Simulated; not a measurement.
Basis sets compared for Au(NCMe)Cl (C2H3AuClN). The state is a singlet with charge 0. Geometry PBE0-D4/def2-SVP. The program on 4 threads of Arm Neoverse V2 on a shared host; times are rough, and most runs start from earlier orbitals.

```xyz
8

Au    0.1700   -1.5044   -2.3441
N     0.0434   -0.4274   -0.6840
C    -0.0240    0.1910    0.2870
C    -0.1100    0.9670    1.5045
H     0.7859    0.7991    2.1199
H    -0.9995    0.6676    2.0776
H    -0.1830    2.0374    1.2626
Cl    0.3172   -2.7304   -4.2235
```

In the def2 sets Au takes a core potential; there is no spin–orbit coupling.

Binding counts from free atoms (Au doublet, N quartet, C triplet, H doublet, Cl doublet) in the same basis, without a counterpoise term.

```
                         level  functions  energy (Eh)  HOMO (eV)  LUMO (eV)  binding per atom (eV)  wall time
               PBE-D4/def2-SVP        107    -728.2054      -5.62      -1.76                   4.09      0.8 s
PBE-D4/def2-TZVP (with forces)        188    -728.5249      -5.80      -1.89                   4.07      1.6 s
           r2SCAN-D4/def2-TZVP        188    -728.7825      -6.01      -1.68                   3.95      2.9 s
              PBE0-D4/def2-SVP        107    -728.2002      -6.80      -0.85                   3.96      1.1 s
             PBE0-D4/def2-TZVP        188    -728.5165      -6.97      -0.95                   3.94      1.8 s
```

(1) Estimate the rows for PBE-D4/def2-TZVPD, r2SCAN-D4/def2-TZVPD, PBE0-D4/def2-TZVPD.

Answers

(1) 
```
               level  functions  energy (Eh)  HOMO (eV)  LUMO (eV)  binding per atom (eV)  wall time
   PBE-D4/def2-TZVPD        227    -728.5274      -5.86      -1.93                   4.08        2 s
r2SCAN-D4/def2-TZVPD        227    -728.7846      -6.06      -1.71                   3.95      3.9 s
  PBE0-D4/def2-TZVPD        227    -728.5186      -7.02      -0.99                   3.95      2.5 s
```
